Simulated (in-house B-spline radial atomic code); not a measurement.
Successive ionisation energies of seaborgium; each step leads to the configuration of the next row (after the last: [Kr] 4d10 4f5/2(6) 4f7/2(1)). Dirac energy differences include first-order Breit, QED and recoil terms. NIST's values go from ground level to ground level; the uncertainty of those that are theory runs from under 0.1 % in few-electron ions to several per cent in heavy many-electron ones. Computed with an all-electron radial atomic-structure program (B-spline basis): Dirac-Hartree-Fock, jj configuration that fills j = l - 1/2 first, finite nuclei.

For ions that NIST doesn't list, the configuration is carried over from the isoelectronic series.

A number in brackets counts the electrons of a j subshell.

| ion | configuration | ionisation energy (eV) | tabulated value (eV) | computed minus tabulated (eV) | highest orbital | largest mean radius (bohr) |
| --- | --- | --- | --- | --- | --- | --- |
| Sg33+ | [Xe] 4f14 5d3/2(4) 5d5/2(1) | 1073.1 | 1073 | 0.1 | 5d5/2 | 0.58972 |
| Sg34+ | [Xe] 4f14 5d3/2(4) | 1142.0 | 1143 | -1.0 | 5d3/2 | 0.56961 |
| Sg35+ | [Xe] 4f14 5d3/2(3) | 1182.0 | 1181 | 1.0 | 5d3/2 | 0.56556 |
| Sg36+ | [Xe] 4f14 5d3/2(2) | 1222.3 | 1223 | -0.7 | 5d3/2 | 0.56195 |
| Sg37+ | [Xe] 4f14 5d3/2(1) | ? | ? | ? | ? | ? |
| Sg38+ | [Xe] 4f14 | 1452.1 | - | - | 5p3/2 | 0.54194 |
| Sg39+ | [Kr] 4d10 4f14 5s2 5p1/2(2) 5p3/2(3) | 1494.4 | - | - | 5p3/2 | 0.53889 |
| Sg40+ | [Kr] 4d10 4f14 5s2 5p1/2(2) 5p3/2(2) | 1537.1 | - | - | 5p3/2 | 0.5362 |
| Sg41+ | [Kr] 4d10 4f14 5s2 5p1/2(2) 5p3/2(1) | 1580.0 | - | - | 5p3/2 | 0.53355 |
| Sg42+ | [Kr] 4d10 4f14 5s2 5p1/2(2) | 1807.7 | - | - | 5p1/2 | 0.47595 |
| Sg43+ | [Kr] 4d10 4f14 5s2 5p1/2(1) | 1857.8 | - | - | 5p1/2 | 0.47337 |
| Sg44+ | [Kr] 4d10 4f14 5s2 | 1996.2 | - | - | 5s1/2 | 0.46725 |
| Sg45+ | [Kr] 4d10 4f14 5s1 | 2047.3 | - | - | 5s1/2 | 0.465 |
| Sg46+ | [Kr] 4d10 4f14 | ? | - | - | ? | ? |
| Sg47+ | [Kr] 4d10 4f5/2(6) 4f7/2(7) | 2526.3 | - | - | 4f7/2 | 0.2821 |
| Sg48+ | [Kr] 4d10 4f5/2(6) 4f7/2(6) | 2610.0 | - | - | 4f7/2 | 0.28063 |
| Sg49+ | [Kr] 4d10 4f5/2(6) 4f7/2(5) | 2694.6 | - | - | 4f7/2 | 0.27918 |
| Sg50+ | [Kr] 4d10 4f5/2(6) 4f7/2(4) | ? | - | - | ? | ? |
| Sg51+ | [Kr] 4d10 4f5/2(6) 4f7/2(3) | 2866.9 | - | - | 4f7/2 | 0.27689 |
| Sg52+ | [Kr] 4d10 4f5/2(6) 4f7/2(2) | 2954.6 | - | - | 4f7/2 | 0.27575 |

(1) Fill in the row of Sg37+.

(2) Fill in the row of Sg46+.

(3) Fill in the row of Sg50+.

Results:

(1) ionisation energy (eV): 1263.0; tabulated value (eV): 1263; computed minus tabulated (eV): 0.0; highest orbital: 5d3/2; largest mean radius (bohr): 0.55841.

(2) ionisation energy (eV): 2443.7; highest orbital: 4f7/2; largest mean radius (bohr): 0.28357.

(3) ionisation energy (eV): 2780.3; highest orbital: 4f7/2; largest mean radius (bohr): 0.27802.

Timing: 21 timed runs behind this took 0.62 to 2.4 s of wall time each (median 0.87 s), on one thread (processor not recorded).
